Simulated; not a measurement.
Dy I, configuration [Xe] 4f10 6s1 7p1 (not the ground configuration).

Calculated with a radial shooting solver on a logarithmic mesh with Libxc functionals: scalar-relativistic Kohn-Sham, SCAN, spin-polarised, spherical densities, finite nucleus; open shells are filled with parallel spins first (spin-orbit coupling, left out, can overturn this in heavy ions); meta-GGA in the generalised Kohn-Sham scheme; Fermi nuclear charge, rms radius 5.2218 fm.

Energy parts (eV):
| part | energy |
|---|---|
| total | -330835.93 |
| kinetic | 356884.68 |
| electron-nucleus | -809327.94 |
| Hartree | 128796.18 |
| exchange-correlation | -7188.85 |

Orbitals (lengths in bohr, moments of r in powers of bohr):
[
 {"orbital": "1s up", "occ.": "1", "eigenvalue (eV)": "-53731.72", "<r>": "0.02112"},
 {"orbital": "1s down", "occ.": "1", "eigenvalue (eV)": "-53731.70", "<r>": "0.02112"},
 {"orbital": "2s up", "occ.": "1", "eigenvalue (eV)": "-8973.544", "<r>": "0.08972"},
 {"orbital": "2s down", "occ.": "1", "eigenvalue (eV)": "-8973.457", "<r>": "0.08972"},
 {"orbital": "2p up", "occ.": "3", "eigenvalue (eV)": "-7958.478", "<r>": "0.07945"},
 {"orbital": "2p down", "occ.": "3", "eigenvalue (eV)": "-7958.411", "<r>": "0.07945"},
 {"orbital": "3s up", "occ.": "1", "eigenvalue (eV)": "-2010.932", "<r>": "0.2342"},
 {"orbital": "3s down", "occ.": "1", "eigenvalue (eV)": "-2009.051", "<r>": "0.2341"},
 {"orbital": "3p up", "occ.": "3", "eigenvalue (eV)": "-1697.114", "<r>": "0.2333"},
 {"orbital": "3p down", "occ.": "3", "eigenvalue (eV)": "-1695.168", "<r>": "0.2331"},
 {"orbital": "3d up", "occ.": "5", "eigenvalue (eV)": "-1293.555", "<r>": "0.2123"},
 {"orbital": "3d down", "occ.": "5", "eigenvalue (eV)": "-1291.968", "<r>": "0.2121"},
 {"orbital": "4s up", "occ.": "1", "eigenvalue (eV)": "-406.6857", "<r>": "0.5297"},
 {"orbital": "4s down", "occ.": "1", "eigenvalue (eV)": "-402.4723", "<r>": "0.5301"},
 {"orbital": "4p up", "occ.": "3", "eigenvalue (eV)": "-302.8582", "<r>": "0.5611"},
 {"orbital": "4p down", "occ.": "3", "eigenvalue (eV)": "-298.6659", "<r>": "0.5617"},
 {"orbital": "4d up", "occ.": "5", "eigenvalue (eV)": "-161.2119", "<r>": "0.6094"},
 {"orbital": "4d down", "occ.": "5", "eigenvalue (eV)": "-156.9620", "<r>": "0.6110"},
 {"orbital": "5s up", "occ.": "1", "eigenvalue (eV)": "-54.1346", "<r>": "1.295"},
 {"orbital": "5s down", "occ.": "1", "eigenvalue (eV)": "-53.3023", "<r>": "1.313"},
 {"orbital": "5p up", "occ.": "3", "eigenvalue (eV)": "-30.0657", "<r>": "1.543"},
 {"orbital": "5p down", "occ.": "3", "eigenvalue (eV)": "-29.3652", "<r>": "1.547"},
 {"orbital": "4f up", "occ.": "7", "eigenvalue (eV)": "-8.4922", "<r>": "0.8561"},
 {"orbital": "6s up", "occ.": "1", "eigenvalue (eV)": "-7.1951", "<r>": "3.663"},
 {"orbital": "4f down", "occ.": "3", "eigenvalue (eV)": "-4.5099", "<r>": "0.9058"},
 {"orbital": "7p up", "occ.": "1", "eigenvalue (eV)": "-0.9765", "<r>": "12.74"}
]

The highest occupied level is 7p up at -0.976 eV. The spin density at the nucleus is 42.62 e/bohr^3 (1s 0.16, 2s -1.08, 3s -14.90, 4s 5.93, 5s 14.98, 6s 37.54).

Empty levels of this run are not shown, since the potential may be unsettled where no density lies.

Time and hardware: the calculation behind this needed 2.2 s on one thread (processor not recorded).
